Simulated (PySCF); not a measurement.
Compound: Al(SeMe2)F3, C₂H₆AlF₃Se.
Z-matrix (Å and degrees, PBE0-D3(BJ)/def2-SVP geometry), rows numbered from 1:
```
Al
Se  1  2.5148
C   2  1.9435  1   91.76
C   2  1.9433  1   93.41  3   -98.43
H   3  1.0975  2  108.06  1   -42.17
H   3  1.0968  2  109.59  1  -164.71
H   3  1.0978  2  106.49  1    75.82
H   4  1.0974  2  108.03  1    39.29
H   4  1.0969  2  109.52  1   161.75
H   4  1.0979  2  106.72  1   -78.99
F   1  1.6659  2  101.65  3   -66.03
F   1  1.6641  2  103.97  3   169.53
F   1  1.6808  2   95.68  3    51.35
```

Computed at PBE0/pcSseg-1 (pcSseg-2 on Al) (PySCF, non-relativistic), with Q(27Al) = 0.1466 b: Al1, 27Al (I = 5/2): χzz = 20.15 MHz, η = 0.199.

Question: Where would the pure quadrupole (NQR) lines of 27Al at Al1 fall for the rigid, isolated species?

Answer: From the eigenvalues of H = χ/[4I(2I − 1)] × [3Iz² − I(I + 1) + η(Ix² − Iy²)], steps between neighbouring levels, labelled as for η = 0: ±1/2↔±3/2 3.151 MHz, ±3/2↔±5/2 5.999 MHz (aluminium bonded to 3 F and Se).

In a crystal, neighbours and librations shift these lines. The calculation is non-relativistic, for selenium too. A larger basis could move these couplings by a tenth or more.

The PBE0/pcSseg-1 Al:pcSseg-2 NMR shielding run behind this (13 atoms in its input) took 38 s on one thread of Arm Neoverse V1, with a peak memory of 1.1 GiB. The host was shared, so the time is rough.
